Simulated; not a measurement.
At V, 81 electrons, occupied as [Hg] 6p1. Method: scalar-relativistic Kohn-Sham, SCAN, spin-polarised, spherical densities, finite nucleus; open shells are filled with parallel spins first (spin-orbit coupling, left out, can overturn this in heavy ions); meta-GGA in the generalised Kohn-Sham scheme; Fermi nuclear charge, rms radius 5.5391 fm; computed with a radial shooting solver on a logarithmic mesh with Libxc functionals.

Unscreened Slater integrals over Kohn-Sham orbitals (eV). They are taken over the spin-up orbitals.

| integral | value |
|---|---|
| F0(6p,6p) | 11.278 |
| F2(6p,6p) | 6.2543 |
| F0(6p,6s) | 12.164 |
| G1(6p,6s) | 7.7900 |
| F0(6p,5d) | 13.615 |
| F2(6p,5d) | 4.6805 |
| G1(6p,5d) | 1.6617 |
| G3(6p,5d) | 1.5059 |
| F0(6p,5p) | 14.001 |
| F2(6p,5p) | 3.8124 |
| G0(6p,5p) | 0.67648 |
| G2(6p,5p) | 0.93072 |
| F0(6s,6s) | 13.438 |
| F0(6s,5d) | 15.741 |
| G2(6s,5d) | 3.1047 |
| F0(6s,5p) | 16.325 |
| G1(6s,5p) | 1.3699 |
| F0(5d,5d) | 22.100 |
| F2(5d,5d) | 11.666 |
| F4(5d,5d) | 7.8615 |
| F0(5d,5p) | 24.260 |
| F2(5d,5p) | 12.492 |
| G1(5d,5p) | 15.387 |
| G3(5d,5p) | 9.6387 |
| F0(5p,5p) | 27.360 |
| F2(5p,5p) | 14.800 |

Derived for the open shells (J is the average intra-shell exchange parameter used in DFT+U). 6p: J = F2/5 = 1.251 eV.

Time and hardware: the run behind this took 0.27 s of wall time on one thread (processor not recorded).
